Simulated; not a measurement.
All-electron atom: Gd4+ in [Kr] 4d10 4f6.5 5s1.5 5p6 (fractional occupations, a model configuration). Method: Dirac Kohn-Sham, RPBE, spin-unpolarised, spherical densities, point nucleus; open shells fill j = l - 1/2 first; computed with a radial shooting solver on a logarithmic mesh with Libxc functionals.

Spin-orbit splittings of the eigenvalues, e(l+1/2) - e(l-1/2), with zeta = 2 splitting/(2l+1) and mean radii in bohr:

shell,occ.,splitting (eV),zeta (eV),<r> j=l-1/2,<r> j=l+1/2
2p,6,695.8,463.9,0.07746,0.08430
3p,6,142.7,95.16,0.2336,0.2467
3d,10,31.09,12.44,0.2187,0.2228
4p,6,31.80,21.20,0.5643,0.5935
4d,10,5.766,2.306,0.6284,0.6387
4f,6.5,0.7993,0.2284,0.8116,0.8204
5p,6,4.891,3.260,1.427,1.503
5d,0,0.5654,0.2261,1.954,1.983
6p,0,1.072,0.7150,3.194,3.309

Run time: the calculation behind this took 0.24 s of wall time on one thread (processor not recorded).
